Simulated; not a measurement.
All-electron atom: As V in [Ar] 3d9 4s1 4f1 (not the ground configuration).

All-electron calculation, Dirac Kohn-Sham, LDA (Slater exchange, Perdew-Wang correlation), spin-unpolarised, spherical densities, finite nucleus; open shells fill j = l - 1/2 first; Fermi nuclear charge, rms radius 4.0968 fm. Program: a radial shooting solver on a logarithmic mesh with Libxc functionals.

Energy parts (Ry):
| part | energy |
|---|---|
| total | -4501.84972 |
| kinetic | 4602.28103 |
| electron-nucleus | -10727.98118 |
| Hartree | 1780.44434 |
| exchange-correlation | -156.59390 |

Orbitals (lengths in bohr, moments of r in powers of bohr; <r^-3> diverges for s and p1/2; r(90%) holds 90 % of the orbital's charge):
| orbital | occ. | eigenvalue (Ry) | r(90%) | <r^-3> |
|---|---|---|---|---|
| 1s1/2 | 2 | -864.9806 | 0.0814 | - |
| 2s1/2 | 2 | -114.4622 | 0.314 | - |
| 2p1/2 | 2 | -102.9488 | 0.286 | - |
| 2p3/2 | 4 | -100.2664 | 0.291 | 1063 |
| 3s1/2 | 2 | -19.05908 | 0.885 | - |
| 3p1/2 | 2 | -15.17399 | 0.920 | - |
| 3p3/2 | 4 | -14.79292 | 0.935 | 152.3 |
| 3d3/2 | 4 | -8.09539 | 1.05 | 18.67 |
| 3d5/2 | 5 | -8.03715 | 1.06 | 18.13 |
| 4s1/2 | 1 | -4.82543 | 2.30 | - |
| 4p1/2 | 0 | -3.86462 | 2.57 | - |
| 4p3/2 | 0 | -3.81428 | 2.60 | 20.28 |
| 4f5/2 | 1 | -1.42167 | 4.86 | 0.07471 |
| 4f7/2 | 0 | -1.42157 | 4.86 | 0.07464 |
| 5s1/2 | 0 | -2.10112 | 4.64 | - |

The highest occupied level is 4f5/2 at -19.343 eV. The configuration is held as typed, so some empty levels lie below it. Summed over all electrons, <r^2> = 23.35 bohr^2, which gives a Langevin (diamagnetic) susceptibility term of -18.5 x 10^-6 cm^3/mol. The density falls to 0.001 e/bohr^3 at r = 4.15 bohr. The electron density at the nucleus is 3.539e+04 e/bohr^3.

Time and hardware: the run behind this took 0.14 s (wall time) on one thread of Arm Neoverse N1. The host was shared with other jobs, which can slow a run.
